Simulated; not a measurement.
Someone proposes this structure and relaxes it. WO2Cl2, start shape: tetrahedral.

```xyz
5

W      0.1074     0.0000     0.0759
O      0.1074     0.0000     2.0627
O      1.9806     0.0000    -0.5864
Cl    -1.0976     2.0871    -0.7761
Cl    -1.0976    -2.0871    -0.7761
```
Charge 0, spin multiplicity 1.

Problem. Where does a relaxation with B3LYP (VWN5)/def2-TZVP with def2 ECPs, restricted take it?

Solution. After 7 energy evaluations the energy has fallen by 420.6 kJ/mol and the intended bonds are there, in a shape that is tetrahedral. The end point (C2v): minimum.

Final geometry:
Distances (Å): W1–O2 1.705, W1–O3 1.705, W1–Cl4 2.274, W1–Cl5 2.274; angles (°): O2–W1–O3 106.9, O2–W1–Cl4 109.1, O2–W1–Cl5 109.1, O3–W1–Cl4 109.1, O3–W1–Cl5 109.1, Cl4–W1–Cl5 113.2.

Spin–orbit coupling is left out, which matters for heavy atoms. Bonds are judged by distance (1.2 times the sum of covalent radii, 1.32 for bridging hydrogen, 1.5 where pieces are held stiffly; atoms across a flat four-ring of two O, N, S or halogen bridges, and doubly bridged s-block atoms, are not joined).
